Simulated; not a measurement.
The lawrencium ion Lr+, 102 electrons, occupied as [Rn] 5f14 7s2.

All-electron calculation, scalar-relativistic Kohn-Sham, BLYP, spin-polarised, spherical densities, point nucleus. Program: a radial shooting solver on a logarithmic mesh with Libxc functionals.

Energy parts (hartree):
| part | energy |
|---|---|
| total | -37550.5632 |
| kinetic | 47055.1151 |
| electron-nucleus | -97712.4908 |
| Hartree | 13690.7919 |
| exchange-correlation | -583.9794 |

Orbitals (lengths in bohr, moments of r in powers of bohr):
orbital	occ.	eigenvalue (hartree)	<r^4>	<1/r>
1s	2	-5673.020	1.031e-07	154.8
2s	2	-1110.215	0.00001329	36.47
2p	6	-876.0019	0.00001403	27.99
3s	2	-290.1568	0.0004691	13.22
3p	6	-226.8602	0.0006259	10.90
3d	10	-182.0918	0.0004930	9.952
4s	2	-78.77597	0.008991	5.788
4p	6	-58.24947	0.01351	4.888
4d	10	-41.18794	0.01651	4.401
4f	14	-24.26892	0.01620	4.059
5s	2	-18.65375	0.1417	2.696
5p	6	-12.01820	0.2480	2.260
5d	10	-6.08959	0.4692	1.903
5f	14	-0.71462	3.080	1.346
6s	2	-2.89841	3.377	1.141
6p	6	-1.37965	9.957	0.8597
7s	2	-0.42084	192.3	0.3938

The highest occupied level is 7s at -11.452 eV. The density falls to 0.001 e/bohr^3 at r = 4.55 bohr. For comparison, the ionisation energy in NIST's Atomic Spectra Database is 14.54 eV (theoretical). In exact Kohn-Sham theory the highest level is minus the ionisation energy, but local and semilocal functionals leave it too shallow, through self-interaction and a potential that decays too fast; potentials with the right tail come closer. Summed over all electrons, <r^2> = 69.99 bohr^2, which gives a Langevin (diamagnetic) susceptibility term of -55.4 x 10^-6 cm^3/mol.

Beside tabulated values, note that scalar-relativistic runs lack spin-orbit coupling.

Cost: the run behind this took 0.39 s on one thread (processor not recorded).
